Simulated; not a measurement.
Reactions of C2H5BCl2, SMILES `CCB(Cl)Cl`.

Program: an electronic-structure code. Geometries: PBE0-D4/def2-TZVP. ΔE: electronic, gas phase. CCSD(T)/CBS is the MP2 limit (def2-TZVPP, def2-QZVPP) plus CCSD(T) − MP2 in def2-TZVPP, frozen cores. Small cases extrapolate CCSD(T) itself. Functionals use def2-TZVPP. For As, Ge, Se outer-core shells are correlated without core-valence functions, which leaves a few kJ/mol of doubt a bond. Scalar relativity is left out up to krypton. One conformer a species, not always the lowest.

```json
{"reaction": "`CCB(Cl)Cl` + `[F][GeH2][Cl]` → `[CH3][GeH]([F])[Cl]` + `CB(Cl)Cl`", "CCSD(T)/CBS(def2) (kcal/mol)": "-13.9"}
{"reaction": "`CCB(Cl)Cl` + `N[AsH2]` → `CC[AsH]N` + `ClBCl`", "CCSD(T)/CBS(def2) (kcal/mol)": "?"}
{"reaction": "`CCB(Cl)Cl` + `O[Si](O)(O)O` → `CCO[Si](O)(O)O` + `ClBCl`", "CCSD(T)/CBS(def2) (kcal/mol)": "21.9"}
{"reaction": "`CCB(Cl)Cl` + `CCC` → `CC(C)CB(Cl)Cl` + CH₄", "CCSD(T)/CBS(def2) (kcal/mol)": "-4.0"}
{"reaction": "`CCB(Cl)Cl` + H–F → `FB(Cl)Cl` + `CC`", "CCSD(T)/CBS(def2) (kcal/mol)": "-28.3"}
{"reaction": "`CCB(Cl)Cl` + `FC(F)F` → `FC(F)(F)B(Cl)Cl` + `CC`", "CCSD(T)/CBS(def2) (kcal/mol)": "?"}
{"reaction": "`CCB(Cl)Cl` + `C#CS` → `C#CSC` + `CB(Cl)Cl`", "CCSD(T)/CBS(def2) (kcal/mol)": "-2.2"}
{"reaction": "`CCB(Cl)Cl` + H₂Se → `ClB(Cl)[SeH]` + `CC`", "CCSD(T)/CBS(def2) (kcal/mol)": "-13.2"}
```

(1) Fill in the missing values. (Best estimate.)

Largest T1 diagnostic: 0.013, for `C#CS`.

Extrapolated directly: `CCB(Cl)Cl` + H–F → `FB(Cl)Cl` + `CC`.

## Answers

(1) The program gave: `CCB(Cl)Cl` + `N[AsH2]` → `CC[AsH]N` + `ClBCl`: +6.3 kcal/mol; `CCB(Cl)Cl` + `FC(F)F` → `FC(F)(F)B(Cl)Cl` + `CC`: +9.1 kcal/mol.

Wall times of runs on species here (2 to 16 atoms): PBE0-D4/def2-TZVPP single point (21 runs), 0.15 to 5 s each on 2 to 4 threads, plus one NVIDIA H100 GPU for 2 of the runs; PBE0-D4/def2-TZVP vibrational analysis (19 runs), 1.2 s to 4.1 min each on 2 to 4 threads, plus one NVIDIA H100 GPU for one of the runs. They ran on various AMD EPYC, Arm Neoverse and Intel Xeon processors (where recorded). Some hosts and some GPUs were shared with other jobs. The program was a development build.
